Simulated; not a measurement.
Relaxation of a periodic cell of 19 atoms, B$_{9}$HN$_{9}$ (surface hBN monolayer, adsorbate H), to a largest force component of 0.03 eV/Å in at most 60 steps.

All numbers below come from an electronic-structure code, DFT PBE, scalar-relativistic, plane waves, PAW. Settings: cutoff 420 eV, k mesh 2x2x1, gaussian smearing 0.02 eV, spin collinear.

```xyz
19
Lattice="7.5300 0.0000 0.0000 -3.7650 6.5212 0.0000 0.0000 0.0000 12.0000" Properties=species:S:1:pos:R:3:forces:R:3
B 0.000 0.000 1.000 -0.33 0.07 -0.09
N 1.255 0.725 1.000 0.40 -0.64 0.01
B -1.255 2.174 1.000 0.26 -0.22 0.02
N 0.000 2.898 1.000 -0.15 -0.10 0.24
B -2.510 4.347 1.000 -2.88 -1.60 -0.05
N -1.255 5.072 1.000 1.48 -0.23 -1.58
B 2.510 0.000 1.000 0.23 3.23 -1.01
N 3.765 0.725 1.000 -0.47 -0.47 -0.03
B 1.255 2.174 1.000 -0.09 0.34 0.12
N 2.510 2.898 1.000 0.15 -0.22 0.00
B 0.000 4.347 1.000 1.72 -0.81 -1.40
N 1.255 5.072 1.000 -0.11 0.30 0.29
B 5.020 0.000 1.000 0.40 -0.26 0.16
N 6.275 0.725 1.000 0.03 0.05 -0.04
B 3.765 2.174 1.000 -0.23 0.28 -0.04
N 5.020 2.898 1.000 0.13 0.25 -0.20
B 2.510 4.347 1.000 -0.12 0.09 -0.02
N 3.765 5.072 1.000 0.32 0.04 -0.32
H -1.612 5.185 1.980 -0.76 -0.11 3.94
```

Task: Where does it end, and by what steps?

Result: The run converged. Limits of this set-up: coarse k mesh, slab without dipole correction. After 11 steps the energy has fallen by 1.336 eV; H19 moved furthest, 0.66 Å.

```json
{"step": "0", "energy less start (eV)": "0.0000", "largest force component (eV/Å)": "3.941", "accepted": "yes"}
{"step": "1", "energy less start (eV)": "-0.6418", "largest force component (eV/Å)": "2.248", "accepted": "yes"}
{"step": "2", "energy less start (eV)": "-0.9652", "largest force component (eV/Å)": "0.744", "accepted": "yes"}
{"step": "3", "energy less start (eV)": "-1.1742", "largest force component (eV/Å)": "0.719", "accepted": "yes"}
{"step": "4", "energy less start (eV)": "-1.2358", "largest force component (eV/Å)": "0.709", "accepted": "yes"}
{"step": "5", "energy less start (eV)": "-1.2746", "largest force component (eV/Å)": "0.537", "accepted": "yes"}
{"step": "6", "energy less start (eV)": "-1.2851", "largest force component (eV/Å)": "0.615", "accepted": "yes"}
{"step": "7", "energy less start (eV)": "-1.3094", "largest force component (eV/Å)": "0.628", "accepted": "yes"}
{"step": "8", "energy less start (eV)": "0.9693", "largest force component (eV/Å)": "23.536", "accepted": "no"}
{"step": "9", "energy less start (eV)": "-1.3179", "largest force component (eV/Å)": "0.535", "accepted": "yes"}
{"step": "10", "energy less start (eV)": "-1.3355", "largest force component (eV/Å)": "0.067", "accepted": "yes"}
{"step": "11", "energy less start (eV)": "-1.3358", "largest force component (eV/Å)": "0.006", "accepted": "yes"}
```

```xyz
19
Lattice="7.5300 0.0000 0.0000 -3.7650 6.5212 0.0000 0.0000 0.0000 12.0000" Properties=species:S:1:pos:R:3
B -0.022 0.008 0.972
N 1.237 0.727 0.938
B -1.274 2.176 0.972
N -0.022 2.907 0.938
B -2.541 4.346 0.970
N -1.274 5.078 1.442
B 2.491 0.020 0.970
N 3.745 0.727 0.938
B 1.236 2.179 0.901
N 2.491 2.904 0.873
B -0.007 4.346 0.969
N 1.232 5.079 0.938
B 5.005 0.008 0.972
N 6.256 0.730 0.978
B 3.747 2.179 0.901
N 5.004 2.907 0.938
B 2.491 4.354 0.901
N 3.750 5.079 0.938
H -1.274 5.078 2.534
```

Time of the run: 81 s on 2 threads of Intel(R) Xeon(R) CPU @ 2.80GHz (Skylake/Cascade Lake) (shared host), peak memory 1 GiB.
